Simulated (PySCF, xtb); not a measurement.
B(H)(Cl)2(OH2) (BCl2H3O), SMILES B(Cl)Cl.O (of its parts, which are bonded in the computed structure), neutral, multiplicity 1.

Geometry optimised at PBE-D3(BJ)/def2-SVP.

These are PySCF 2.14.0 with IEF-PCM-B3LYP/def2-SVP values and carry that method's errors.

The values are the electrostatic part of the solvation free energy, E(continuum) − E(gas) at the gas-phase geometry, in a cavity of scaled van der Waals radii (PySCF's table); cavitation and dispersion terms are not included. In vacuum the orbital gap is 7.82 eV. The dipole moment in vacuum is 4.01 D.

```json
[
 {"solvent": "water", "ε": "78.36", "ΔG(elec) (kcal/mol)": "-10.3", "dipole (D)": "5.01", "gap (eV)": "9.08"},
 {"solvent": "acetone", "ε": "20.49", "ΔG(elec) (kcal/mol)": "-9.7", "dipole (D)": "4.95", "gap (eV)": "9.01"},
 {"solvent": "dichloromethane", "ε": "8.93", "ΔG(elec) (kcal/mol)": "-8.7", "dipole (D)": "4.85", "gap (eV)": "8.90"}
]
```

For comparison, GFN2-xTB/ALPB(water) (xtb, at the GFN2-xTB geometry, all terms of that model) gives -17.1 kcal/mol.
